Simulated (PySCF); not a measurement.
A series of derivatives of C[SiH]1NC[SiH2]N1

Parent skeleton `[CH3:1][SiH:2]1[NH:3][CH2:4][SiH2:5][NH:6]1`; one hydrogen on atom 6 is replaced by X. Hydrogens on one atom are averaged.

How the numbers were obtained: PBE0/pcSseg-1 with gauge-including orbitals, GFN2-xTB structure, in PySCF 2.14 (one computed conformer, non-relativistic Hamiltonian, one averaged value for each set of equivalent atoms, no solvent model).

Shifts are taken against calculated references (same method and geometry level): $^{13}$C and $^{29}$Si and $^{1}$H against TMS; $^{15}$N vs NH3.

Known members:
| X | C1 | Si2 | N3 | C4 | Si5 | N6 | H(C1) | H(Si2) | H(C4) |
| --- | --- | --- | --- | --- | --- | --- | --- | --- | --- |
| allyl | 5.2 | -4.3 | 23.0 | 28.7 | -30.8 | 28.3 | 0.06 | 5.42 | 2.98 |
| nPr | -0.2 | -10.1 | 22.0 | 27.2 | -31.7 | 33.6 | 0.08 | 5.55 | 2.95 |
| COCH3 | 1.9 | -19.5 | 25.9 | 28.0 | -39.1 | 132.0 | 0.19 | 5.50 | 2.69 |
| C2H5 | -0.1 | -10.6 | 21.9 | 27.4 | -32.5 | 34.9 | 0.07 | 5.59 | 2.96 |

Four more derivatives gave (δ, ppm):
```csv
compound,C1,Si2,N3,C4,Si5,N6,H(C1),H(Si2),H(C4)
1,2.2,-4.9,21.6,27.4,-41.3,30.1,0.16,5.49,2.91
2,0.1,-6.9,21.8,27.6,-28.4,12.4,0.08,5.41,2.94
3,2.3,-13.2,23.9,27.2,-34.8,132.4,0.27,5.58,2.85
4,1.4,-5.3,22.4,27.4,-38.9,77.8,0.13,5.48,2.99
```

Problem. Their substituents are CH3, CHO, cPr, vinyl. Which is which?

Solution. 1: X = cPr (C[Si@H]1NC[SiH2]N1C1CC1); 2: X = CH3 (CN1[SiH2]CN[Si@H]1C); 3: X = CHO (C[Si@@H]1NC[SiH2]N1C=O); 4: X = vinyl (C=CN1[SiH2]CN[Si@H]1C).

Experimental scales use liquid or dissolved standards, which lie at an offset from isolated NH3 (liquid NH3: subtract about 20 ppm).

Cost: 8 timed runs behind this (PBE0/pcSseg-1 NMR shielding; inputs of 18 to 25 atoms) took 34 to 74 s of wall time each (median 63 s), on one thread of Arm Neoverse N1 or Arm Neoverse V1. The hosts were shared, so the times are rough.
